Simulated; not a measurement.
Correlation energies from several functionals, in hartree. Species: Cr+ [Ar] 3d5; N4+ [He] 2s1; Hf4+ [Xe] 4f14; Pd34+ [Ne] 3s2; Bi3+ [Hg]. All-electron calculation, non-relativistic Kohn-Sham, exchange-only PBE, spin-polarised, spherical densities, point nucleus. Program: a radial shooting solver on a logarithmic mesh with Libxc functionals. Every spin shell is full or empty, so the densities are truly spherical. Functionals are evaluated on that one density, not self-consistently.

functional	Cr+	N4+	Hf4+	Pd34+	Bi3+
PW92	-1.9184	-0.21461	-7.1709	-1.4575	-8.5218
Chachiyo	-1.8816	-0.21098	-7.0920	-1.4468	-8.4316
PBEsol	-1.1237	-0.073701	-4.6632	-0.60701	-5.6048
LYP	-1.0053	-0.074518	-3.7318	-0.60370	-4.4171
PW91	-1.0641	-0.069467	-4.4718	-0.61333	-5.3780
TPSS	-0.97691	-0.055113	-4.1568	-0.50748	-5.0090
revTPSS	-0.99481	-0.057645	-4.1909	-0.51447	-5.0486
B95	-1.1480	-0.077193	-5.1855	-0.79915	-6.2480

Timing: 5 timed runs behind this took 0.12 to 0.41 s of wall time each (median 0.23 s), on one thread (processor not recorded).
